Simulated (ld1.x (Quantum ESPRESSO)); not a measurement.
# bismuth: PAW pseudisation with PBE, scalar-relativistic reference atom.

| Item | Value |
| --- | --- |
| Element | Bi |
| Generator | ld1.x (Quantum ESPRESSO) 7.5 |
| Type | PAW |
| Functional | PBE |
| Relativity | scalar-relativistic |
| Frozen core | [Xe] |
| Valence charge | 29 |
| Reference configuration | 4f14 5d10 6s2 6p3 |
| Partial waves | 6s (bound): rcut 1.45, rcutus 1.55 bohr; 6s channel at 0.05 Ry: rcut 1.45, rcutus 1.55 bohr; 6p (bound): rcut 2.25, rcutus 2.40 bohr; 6p channel at 4.55 Ry: rcut 2.25, rcutus 2.40 bohr; 5d (bound): rcut 1.35, rcutus 1.70 bohr; 5d channel at -1.45 Ry: rcut 1.35, rcutus 1.70 bohr; 4f (bound): rcut 0.55, rcutus 0.65 bohr; 4f channel at -9.55 Ry: rcut 0.55, rcutus 0.65 bohr |
| Local potential | all-electron potential smoothed inside 1.00 bohr (lloc = -2) |
| Core correction | a·sin(br)/r model core, default radius (ld1.x builds one for every PAW set, though the input has nlcc=.false.) |
| Augmentation charge | BESSEL, radius 0.50 bohr |

Problem. Does this generation succeed?

Solution. No. ld1.x (Quantum ESPRESSO) 7.5 stopped with "compute_chi: chi too large beyond r_c": the function χ = (ε − T − V_loc)φ does not vanish beyond the cutoff radius.

The run behind this lasted 0.14 s of wall time on one thread (processor not recorded).
